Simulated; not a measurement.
## Reading a saddle point

A first-order saddle point of CH7ClOSi, singlet, PBE0-D4/def2-TZVP, with one imaginary mode of 97i cm⁻¹:

Si1  (-0.288, -0.053, -0.505)
Cl2  (2.014, 0.377, -0.814)
H3  (-0.350, -0.365, -1.952)
H4  (-1.745, 0.287, -0.254)
C5  (0.021, -1.396, 0.741)
H6  (0.871, 1.981, -0.200)
O7  (-0.040, 1.752, 0.106)
H8  (0.868, -2.020, 0.456)
H9  (-0.878, -2.006, 0.858)
H10  (0.248, -0.943, 1.710)
H11  (-0.722, 2.386, -0.147)
(Å)

Computed with an electronic-structure code (basis: def2-TZVPP and def2-QZVPP); correlated methods freeze the cores. Extrapolation: Hartree–Fock as exp(−7.88 √X), correlation as X^−2.97.

Which contacts change along the imaginary mode, and what lies on either side? (Judge from chemistry; the calculation decides.)

By the calculation: The step is CH₅ClSi ([CH3][SiH2][Cl]) + H₂O → CH₆OSi ([CH3][SiH2][OH]) + HCl, with the molecules in contact on both sides. Shortening one way: Si1–O7, Cl2–H6; lengthening the same way: Si1–Cl2, H6–O7.
```
   pair  one side (Å)  saddle (Å)  other side (Å)
 Si1–O7          3.49        1.92            1.67
 Cl2–H6          2.52        2.06            1.30
Si1–Cl2          2.08        2.36            4.23
  H6–O7          0.96        0.99            1.80
```

Which side is lower, and how far does the saddle lie above each? (Judge from chemistry; the value comes from the calculation.)

The calculation gives: The side with Si1–Cl2, H6–O7 short is lower by 0.67 kcal/mol; the saddle lies 23.64 kcal/mol above it and 22.97 kcal/mol above the other (CCSD(T) at an estimated basis limit (MP2 extrapolated from triple and quadruple zeta, plus CCSD(T) − MP2 in triple zeta); electronic energies).

No T1 diagnostic of these runs exceeds 0.010.

The step is the kind of ligand exchange by which a precursor binds to a hydroxyl group, or is hydrolysed, in atomic layer deposition of oxides.

Labels in which every atom is bracketed show which atoms are joined, not bond orders.

For scale, one of the runs: CCSD(T)/def2-TZVPP, 244 basis functions, launched by `dft run in.yaml --threads 4 --pin off --events-out ev --progress --plain --max-ram 9574MiB`. Time: 2.1 min of wall clock on 4 CPU threads of an Arm Neoverse V1; the host was shared. Peak host memory: 4.7 GiB.
